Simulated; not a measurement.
Problem. Species: Pu XLI. Configuration: [Kr] 4d10 4f8 (the NIST ground configuration). All-electron calculation, Dirac Kohn-Sham, exchange-only PBE, spin-unpolarised, spherical densities, finite nucleus; open shells fill j = l - 1/2 first; Fermi nuclear charge, rms radius 5.8948 fm. Program: a radial shooting solver on a logarithmic mesh with Libxc functionals. Some entries of the table are withheld. Estimate them.

| orbital | occ. | eigenvalue (hartree) | <r^2> (bohr^2) |
|---|---|---|---|
| 1s1/2 | 2 | -4535.923 | 0.0002466 |
| 2s1/2 | 2 | -900.0958 | 0.003616 |
| 2p1/2 | 2 | (1) | 0.002475 |
| 2p3/2 | 4 | (2) | 0.003636 |
| 3s1/2 | 2 | -270.0682 | 0.02326 |
| 3p1/2 | 2 | -256.9746 | 0.02081 |
| 3p3/2 | 4 | -220.3901 | 0.02677 |
| 3d3/2 | 4 | -199.5611 | 0.02000 |
| 3d5/2 | 6 | -192.2068 | 0.02157 |
| 4s1/2 | 2 | -107.2229 | 0.1016 |
| 4p1/2 | 2 | -101.2458 | (3) |
| 4p3/2 | 4 | -90.72866 | (4) |
| 4d3/2 | 4 | (5) | 0.1171 |
| 4d5/2 | 6 | (6) | 0.1235 |
| 4f5/2 | 6 | (7) | (8) |
| 4f7/2 | 2 | (9) | (10) |
| 5s1/2 | 0 | -56.09249 | 0.3364 |
| 5p1/2 | 0 | -53.36542 | 0.3446 |
| 5p3/2 | 0 | -49.49469 | 0.4003 |

Solution. 
(1) 2p1/2 eigenvalue (hartree): -871.6608
(2) 2p3/2 eigenvalue (hartree): -714.9662
(3) 4p1/2 <r^2> (bohr^2): 0.09999
(4) 4p3/2 <r^2> (bohr^2): 0.1223
(5) 4d3/2 eigenvalue (hartree): -81.23367
(6) 4d5/2 eigenvalue (hartree): -79.21301
(7) 4f5/2 eigenvalue (hartree): -67.12917
(8) 4f5/2 <r^2> (bohr^2): 0.1058
(9) 4f7/2 eigenvalue (hartree): -66.54364
(10) 4f7/2 <r^2> (bohr^2): 0.1084

Cost: the calculation behind this took 0.16 s of wall time on one thread (processor not recorded).
